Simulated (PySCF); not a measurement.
Isomers of C12H16S2Ta (doublet state), from PBE0-D3(BJ)/def2-SVP geometry optimisation, gas phase, def2 core potentials past Kr (PySCF). One conformer each, no zero-point energy, no frequencies.

Question: Which is lower in electronic energy at this level?
A. Ta(C5H4Me)2(SH)2 (`C[c-]12->[Ta+2]3456789([SH])([SH])(<-[cH]([cH]->3[cH]->41)[cH]->52)<-[cH]1[cH]->6[cH]->7[c-]->8(C)[cH]->91`) [radical]: A = 615.5, B = 449.1, C = 421.9 MHz, dipole 4.77 D
B. TaCp2(SMe)2 (`C[S][Ta+2]12345678([S]C)(<-[cH]9[cH]->1[cH]->2[cH-]->3[cH]->49)<-[cH]1[cH]->5[cH]->6[cH-]->7[cH]->81`) [radical]: A = 521.6, B = 472.8, C = 462.9 MHz, dipole 4.23 D

Answer: A. That is `C[c-]12->[Ta+2]3456789([SH])([SH])(<-[cH]([cH]->3[cH]->41)[cH]->52)<-[cH]1[cH]->6[cH]->7[c-]->8(C)[cH]->91` (Ta(C5H4Me)2(SH)2) [radical], 19.4 kcal/mol below the other.

```tsv
SMILES	mapped SMILES	E (Eh)	relative (kcal/mol)	relative (kJ/mol)	dipole (D)	⟨S²⟩
C[c-]12->[Ta+2]3456789([SH])([SH])(<-[cH]([cH]->3[cH]->41)[cH]->52)<-[cH]1[cH]->6[cH]->7[c-]->8(C)[cH]->91	–	-1319.05458	0.0	0.0	4.77	0.755
C[S][Ta+2]12345678([S]C)(<-[cH]9[cH]->1[cH]->2[cH-]->3[cH]->49)<-[cH]1[cH]->5[cH]->6[cH-]->7[cH]->81	–	-1319.02365	19.4	81.2	4.23	0.755
```

Of two timed runs behind this (PBE0-D3(BJ)/def2-SVP geometry optimisation; inputs of 31 atoms), the shorter took 43 min of wall time and the longer 62 min, on one thread of Arm Neoverse V2 or Intel Xeon 6975P-C. The hosts were shared with other jobs, which can slow a run.
